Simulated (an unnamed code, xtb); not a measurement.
One start relaxed at several levels (xtb for GFN2-xTB, else the unnamed code in def2-TZVP; the unnamed code runs restricted): Cl2Cu2, start arrangement: linear chain, atoms in the order Cu-Cl-Cu-Cl.

```xyz
4

Cu    -1.0660    -2.2596    -2.3784
Cl    -0.3553    -0.7532    -0.7928
Cu     0.3553     0.7532     0.7928
Cl     1.0660     2.2596     2.3784
```
Charge 0, spin multiplicity 1.

The start has about C∞v symmetry, which a relaxation tends to keep; saddle points are then followed down their imaginary modes, and whether a run stops on one can hang on numerical noise. Bonds are judged by distance (1.2 times the sum of covalent radii, 1.32 for bridging hydrogen, 1.5 where pieces are held stiffly; atoms across a flat four-ring of two O, N, S or halogen bridges, and doubly bridged s-block atoms, are not joined).

| level | first stationary point | lowering from it (kcal/mol) | final structure | point group | Cl–Cu bonds (Å) | lowest mode (cm⁻¹) | rough cost (core-s, shared machine) |
|---|---|---|---|---|---|---|---|
| GFN2-xTB | saddle of order 2, 54i, 53i cm⁻¹ | 10.4 | planar, 4 bonds (1 Cl with 1 neighbour, 1 Cl with 2 neighbours, 1 Cu with 2 neighbours, 1 Cu with 3 neighbours) | Cs | 2.040 to 2.155 | 54 | - |
| PBE0-D3(BJ) | … | … | … | … | … | 89 | 800 |

Task: Estimate the withheld PBE0-D3(BJ) entries.

Result: 
- PBE0-D3(BJ), first stationary point: saddle of order 2, 80i, 80i cm⁻¹
- PBE0-D3(BJ), lowering from it (kcal/mol): 27.8
- PBE0-D3(BJ), final structure: planar, 4 bonds (2 Cl with 2 neighbours, 2 Cu with 2 neighbours)
- PBE0-D3(BJ), point group: D2h
- PBE0-D3(BJ), Cl–Cu bonds (Å): 2.259 to 2.260

GFN2-xTB: Another start of this set ends 11.6 kcal/mol lower at this level (planar, 4 bonds (2 Cl with 2 neighbours, 2 Cu with 2 neighbours); D2h).
